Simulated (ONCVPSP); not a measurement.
## Cutoff test, lanthanum, ONCV

ONCVPSP 4.0.1 input, shortened (lines: element, Z, core and valence counts, functional; n l f; lmax; l rc ep ncon nbas qcut; lloc lpopt rc5 dvloc0; l nproj debl; icmod fcfact rcfact), PW91, scalar-relativistic:

```
  La 57.00    9    4  -109134      upf
    1    0    2.00
    2    0    2.00
    2    1    6.00
    3    0    2.00
    3    1    6.00
    3    2   10.00
    4    0    2.00
    4    1    6.00
    4    2   10.00
    5    0    2.00
    5    1    6.00
    5    2    1.00
    6    0    2.00
    3
    0    2.60    0.00    3    6    3.70
    1    2.65    0.00    3    8    4.90
    2    3.65    0.00    3    8    3.90
    3    3.50    0.19    5   10    3.10
    4    5    1.95    0.00
    0    2    2.30
    1    3    0.50
    2    1    1.60
    3    2    3.70
    3    2.75    1.75
```

In the p channel the program set the typed energies aside and used -0.824, 0.250, 0.750 Ha. In the f channel the program set the typed energies aside and used -0.162, 3.538 Ha.

Task: For each optimised wave give the share of its norm inside rc, the residual kinetic energy above qcut (Ha) and the cutoffs (Ha) for errors of 10, 1, 0.1 and 0.01 mHa per electron.

Result:

| wave | norm inside rc | residual KE | 10 mHa | 1 mHa | 0.1 mHa | 0.01 mHa |
| --- | --- | --- | --- | --- | --- | --- |
| 5s | 0.965 | 4.0e-05 | 2.0 | 4.2 | 6.2 | 15.4 |
| 6s | 0.084 | 8.6e-05 | 1.7 | 4.6 | 7.0 | 17.1 |
| 5p | 0.906 | 3.5e-07 | 3.7 | 4.9 | 5.9 | 9.4 |
| p projector 2 | 0.173 | 3.0e-06 | 3.5 | 5.0 | 8.9 | 11.2 |
| p projector 3 | 0.141 | 4.2e-06 | 3.7 | 5.3 | 9.3 | 11.3 |
| 5d | 0.744 | 5.1e-07 | 3.6 | 4.9 | 5.9 | 6.8 |
| f projector 1 | 0.988 | 2.0e-01 | 30.0 | 34.8 | 39.4 | 48.4 |
| f projector 2 | 0.198 | 4.3e-01 | 18.2 | 40.4 | 44.1 | 51.1 |

The occupied waves need 4.9 Ha and 7.0 Ha for 1 and 0.1 mHa. The cutoffs count occupied waves only; projector 2 of the f channel, the hardest unoccupied one, needs 40 Ha at the loose tolerance. Note: no bound ghost flagged; GHOST(+) flagged for s at 56.6 eV.

Cost: the ONCVPSP run behind this took 5.8 s of wall time on one thread (processor not recorded). Launch command: `oncvpsp.x < La.dat > La.out`.
